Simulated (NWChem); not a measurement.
|  | SMILES | formula | geometry optimised at |
|---|---|---|---|
| A | [BeH][SH] | BeH2S | PBE0/def2-SVP |
| B | N[SiH2][Si@H](F)Cl | Si2NH5ClF | B3LYP/6-31G* (spherical d) |
| C | C/C=C/C#N | C4H5N | PBE0/def2-SVP |
| D | C1B(OCC=1)F | C3H4BFO | B3LYP/6-31G* (spherical d) |

Question: Rank by static isotropic polarisability, lowest first, as NWChem gives it at B3LYP/6-31+G*. Flexible species stand in one conformer each, which need not be the lowest.

Answer: A (34.3 bohr³), D (47.3 bohr³), C (53.7 bohr³), B (71.4 bohr³)
